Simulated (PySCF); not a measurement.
**Worked example: dipole moment from atomic charges**

Ga(F)(Cl)2(OH2) (Cl2FGaH2O), SMILES O.[F][Ga]([Cl])[Cl] (of its parts, which are bonded in the computed structure), neutral, multiplicity 1. Atoms are numbered in the order given.

```xyz
7

Ga     0.1926    -0.0373    -0.0665
F      1.6729    -0.9946    -0.2182
Cl    -0.1661     0.8505     1.8738
Cl    -0.5994     0.8511    -1.8489
O     -0.8389    -1.8152     0.2727
H     -1.1768    -1.8168     1.1847
H     -0.1270    -2.4798     0.2370
```
Charge 0, spin multiplicity 1.

The structure is a stationary point at B3LYP-D3(BJ)/def2-SVP. The structure was generated by enumeration; whether it is a known compound was not checked.

Charges (e) from HF/def2-TZVP in PySCF:

```tsv
atom	Mulliken	ESP fit
Ga1	1.071	0.849
F2	-0.519	-0.455
Cl3	-0.393	-0.330
Cl4	-0.361	-0.284
O5	-0.613	-0.646
H6	0.402	0.418
H7	0.413	0.448
```

The dipole moment of the full density is 4.46 D.

Problem. What dipole moment does each set of point charges give, and which comes closer to that of the density?

Solution. 
μ = Σ q r, and 1 e Å = 4.8032 D.
Mulliken: Σ q r = (-0.392, -0.807, 0.380) e Å, |μ| = 4.68 D.
ESP fit: Σ q r = (-0.379, -0.799, 0.375) e Å, |μ| = 4.62 D.
ESP fit comes closer in size. Point charges leave out the atoms' own dipoles (lone pairs, polarised bonds); fits to the potential absorb them, partitions of the density don't.
